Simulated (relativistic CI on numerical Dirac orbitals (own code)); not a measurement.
Energy levels of Mt⁵⁵⁺

Computed by Dirac-Coulomb-Breit CI, KLI orbitals optimised for each configuration, model QED (radiative potential, 1s self-energy scaled to tabulated hydrogen-like ionisation energies), unscaled Slater integrals (own radial code, finite nucleus).

Configurations in the expansion (outside the closed core [Ar] 3d10 4d10): 4s2.4p6.4f8, 4s2.4p6.4f7.5s, 4s2.4p5.4f9, 4s.4p6.4f9, 4p6.4f9.5s. Levels of other configurations are missing.

```tsv
No.	Configuration	Term	J	E (eV)	%	Next component (%)	Landé g
41	4s2.4p6.4f8	3G	3	64.2912	29	25 3F	0.991
42	4s2.4p6.4f8	3H	5	65.4037	29	19 1H	1.033
43	4s2.4p6.4f8	7F	0	65.4312	44	23 1S	
44	4s2.4p6.4f8	5H	7	66.7182	42	30 5L	1.101
45	4s2.4p6.4f8	5L	10	66.9779	43	29 3O	1.052
46	4s2.4p6.4f8	5L	9	67.6509	52	27 3M	1.079
47	4s2.4p6.4f8	5L	8	68.3405	41	27 3K	1.094
48	4s2.4p6.4f8	5D	3	68.7720	19	17 3F	1.113
49	4s2.4p6.4f8	5I	4	69.8059	26	18 5D	1.010
50	4s2.4p6.4f8	5H	6	70.0462	41	17 5I	1.114
51	4s2.4p6.4f8	3O	12	70.3006	63	37 1Q	1.043
52	4s2.4p6.4f8	3N	11	70.6617	55	45 3O	1.044
53	4s2.4p6.4f8	5F	5	71.6281	19	16 3I	1.046
54	4s2.4p6.4f8	5I	8	72.1600	29	25 1L	1.060
55	4s2.4p6.4f8	5K	9	72.2638	43	26 3N	1.065
56	4s2.4p6.4f8	5H	4	72.6914	20	20 3F	1.124
57	4s2.4p6.4f8	5G	6	73.2808	23	20 3K	1.057
58	4s2.4p6.4f8	5I	7	73.2925	38	23 3K	1.083
59	4s2.4p6.4f8	5H	3	73.9713	29	20 3F	0.844
60	4s2.4p6.4f8	5G	2	73.9852	38	19 3P	0.903
61	4s2.4p6.4f8	3M	10	74.4096	72	19 3N	1.065
62	4s2.4p6.4f8	5I	5	74.8800	24	20 3G	1.020
63	4s2.4p6.4f8	5D	1	75.1046	32	29 5P	1.563
64	4s2.4p6.4f8	5G	4	76.0372	24	18 5H	1.077
65	4s2.4p6.4f8	5F	1	76.3466	28	20 3P	1.027
66	4s2.4p6.4f8	5H	7	76.5277	34	21 3I	1.117
67	4s2.4p6.4f8	3K	8	76.5960	44	33 3L	1.039
68	4s2.4p6.4f8	5P	3	76.8370	23	21 5G	1.203
69	4s2.4p6.4f8	3I	6	77.3961	23	16 1I	1.054
70	4s2.4p6.4f8	3H	5	77.8851	26	22 5H	1.034
71	4s2.4p6.4f8	5F	2	77.9521	25	24 5D	1.260
72	4s2.4p6.4f8	3L	9	78.1996	40	32 1M	1.040
73	4s2.4p6.4f8	3K	7	78.4259	31	31 3I	1.034
74	4s2.4p6.4f8	3H	4	78.6333	20	20 3F	1.053
75	4s2.4p6.4f8	1I	6	78.8146	27	26 3I	1.012
76	4s2.4p6.4f8	3K	8	79.1643	38	17 3M	1.061
77	4s2.4p6.4f8	5K	7	80.0191	25	24 3K	1.035
78	4s2.4p6.4f8	3H	5	80.2132	35	23 3I	1.007
79	4s2.4p6.4f8	3F	2	80.7930	57	15 3D	0.950
80	4s2.4p6.4f8	1I	6	81.1595	23	23 3K	1.021
81	4s2.4p6.4f8	5H	5	82.1506	36	14 3I	1.051
82	4s2.4p6.4f8	3H	4	82.1905	35	25 1G	1.002
83	4s2.4p6.4f8	3F	3	82.7045	26	20 5G	1.096
84	4s2.4p6.4f8	3P	0	83.0588	51	33 1S	
85	4s2.4p6.4f8	3G	3	83.2616	33	27 3F	0.982
86	4s2.4p6.4f8	3P	1	84.3601	47	24 3D	1.195
87	4s2.4p6.4f8	3F	2	84.4019	23	21 1D	0.986
88	4s2.4p6.4f8	3G	4	84.4135	26	23 3H	1.049
89	4s2.4p6.4f8	3M	8	85.3213	28	26 5I	1.046
90	4s2.4p6.4f8	3H	4	85.5380	20	19 3G	1.077
91	4s2.4p6.4f8	3H	6	85.5899	32	20 1I	1.050
92	4s2.4p6.4f8	3I	5	86.2970	22	20 3H	1.064
93	4s2.4p6.4f8	3I	6	86.9637	27	21 5I	1.017
94	4s2.4p6.4f8	3F	3	87.0419	20	16 3D	1.092
95	4s2.4p6.4f8	3D	2	87.5912	23	20 3F	0.958
96	4s2.4p6.4f8	3F	2	87.9456	23	23 5F	0.933
97	4s2.4p6.4f8	3L	7	88.5233	34	24 3I	1.022
98	4s2.4p6.4f8	3M	10	88.6595	40	34 1N	1.029
99	4s2.4p6.4f8	3G	3	89.0640	27	22 1F	0.968
100	4s2.4p6.4f8	3M	9	89.3961	45	27 1M	1.024
101	4s2.4p6.4f8	1L	8	89.3990	32	23 3K	1.049
102	4s2.4p6.4f8	5G	4	90.1274	25	20 3G	1.095
103	4s2.4p6.4f8	5D	2	90.8326	26	16 3F	1.161
104	4s2.4p6.4f8	3H	5	91.2012	39	29 3G	1.092
105	4s2.4p6.4f8	3H	4	91.6637	28	22 5I	0.980
106	4s2.4p6.4f8	3G	3	91.7955	25	24 5H	0.961
107	4s2.4p6.4f8	3H	6	93.2034	42	22 3I	1.112
108	4s2.4p6.4f8	3P	1	93.2056	32	24 5D	1.060
109	4s2.4p6.4f8	5D	0	93.2896	52	35 3P	
110	4s2.4p6.4f8	3K	7	93.6270	30	25 1K	0.987
```

Energies count from the lowest computed level.

The mean weight of the leading LS term, summed over parents, in these 70 levels is 33 %, and that of the leading jj configuration (from the same eigenvectors) 94 %, so jj coupling describes them better and the LS labels are nominal.

At this charge energies of transitions that change n are usually good to better than 1 %, and those within a shell (Δn = 0) to a few per cent.

LS names give the leading component of a level, which can be under half, so a name can repeat, a term be missing and a line seem to break the LS rules.

Timing: the calculation behind this took 1.6 s (wall time) on one thread (processor not recorded).
